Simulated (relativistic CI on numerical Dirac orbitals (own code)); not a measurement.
Inner-shell lines of Ts⁸³⁺

Computed by Dirac-Coulomb-Breit CI, KLI orbitals optimised for each configuration, model QED, valence Slater integrals scaled by 0.85 (own radial code, finite nucleus).

Configurations in the expansion (outside the closed core [Ne] 3s2 3d10): 3p⁶4s²4p⁴, 3p⁵4s²4p⁴4d, 3p⁵4s²4p⁴5s, 3p⁵4s²4p⁴5d, 3p⁶4s4p⁵, 3p⁵4s4p⁵5d, 3p⁵4s4p⁵5s. Levels of other configurations are missing.

The table holds the strongest lines. The upper levels have an inner-shell vacancy. Auger decay, open to those above the ionisation limit, is not computed, and radiative decays to configurations outside the model are missing too. Absolute energies can be off by a few tenths of a per cent, and at this charge the scaling can make term splittings too narrow, so close lines can change order. LS names give the leading component, which can be well under half, for lower levels too. Brackets number the levels in order of energy.

```csv
E (eV),Upper,Lower,A (s⁻¹),gA (s⁻¹)
7333.3,3p⁵4s²4p⁴4d ³D°3 [34],3p⁶4s²4p⁴ ³P2 [1],9.08e+14,6.36e+15
7338.3,3p⁵4s²4p⁴4d ¹P°1 [39],3p⁶4s²4p⁴ ¹S0 [2],5.37e+14,1.61e+15
7343.0,3p⁵4s²4p⁴4d ³D°2 [82],3p⁶4s²4p⁴ ³P1 [3],7.16e+14,3.58e+15
7344.0,3p⁵4s²4p⁴4d ³D°3 [88],3p⁶4s²4p⁴ ¹D2 [4],4.21e+14,2.95e+15
7344.2,3p⁵4s²4p⁴4d ³D°3 [89],3p⁶4s²4p⁴ ¹D2 [4],4.44e+14,3.11e+15
7347.0,3p⁵4s²4p⁴4d ¹P°1 [44],3p⁶4s²4p⁴ ¹S0 [2],4.45e+14,1.33e+15
7347.2,3p⁵4s²4p⁴4d ¹P°1 [91],3p⁶4s²4p⁴ ¹D2 [4],6.23e+14,1.87e+15
7347.2,3p⁵4s²4p⁴4d ³P°2 [37],3p⁶4s²4p⁴ ³P2 [1],6.40e+14,3.20e+15
7350.4,3p⁵4s²4p⁴4d ¹D°2 [93],3p⁶4s²4p⁴ ¹D2 [4],8.07e+14,4.03e+15
7350.5,3p⁵4s²4p⁴4d ³D°1 [90],3p⁶4s²4p⁴ ³P1 [3],8.09e+14,2.43e+15
9908.8,3p⁵4s²4p⁴5d ³D°3 [145],3p⁶4s²4p⁴ ³P2 [1],3.19e+14,2.24e+15
9910.3,3p⁵4s²4p⁴5d ³P°2 [148],3p⁶4s²4p⁴ ³P2 [1],4.00e+14,2.00e+15
9912.7,3p⁵4s²4p⁴5d ¹P°1 [155],3p⁶4s²4p⁴ ¹S0 [2],4.46e+14,1.34e+15
9918.2,3p⁵4s4p⁵5d ³P2 [292],3p⁶4s4p⁵ ³P°2 [5],2.53e+14,1.27e+15
9923.4,3p⁵4s²4p⁴5d ³D°2 [240],3p⁶4s²4p⁴ ³P1 [3],3.12e+14,1.56e+15
9933.2,3p⁵4s4p⁵5d ³D3 [301],3p⁶4s4p⁵ ³P°2 [5],1.83e+14,1.28e+15
9934.3,3p⁵4s4p⁵5d ¹D2 [316],3p⁶4s4p⁵ ¹P°1 [6],2.92e+14,1.46e+15
9939.1,3p⁵4s²4p⁴5d ³D°3 [262],3p⁶4s²4p⁴ ¹D2 [4],2.27e+14,1.59e+15
10661.5,3p⁵4s²4p⁴4d ³D°3 [197],3p⁶4s²4p⁴ ³P2 [1],2.28e+14,1.60e+15
10665.4,3p⁵4s²4p⁴4d ³G°3 [337],3p⁶4s²4p⁴ ¹D2 [4],2.11e+14,1.48e+15
```

The run behind this needed 1.2 s of wall time on one thread (processor not recorded).
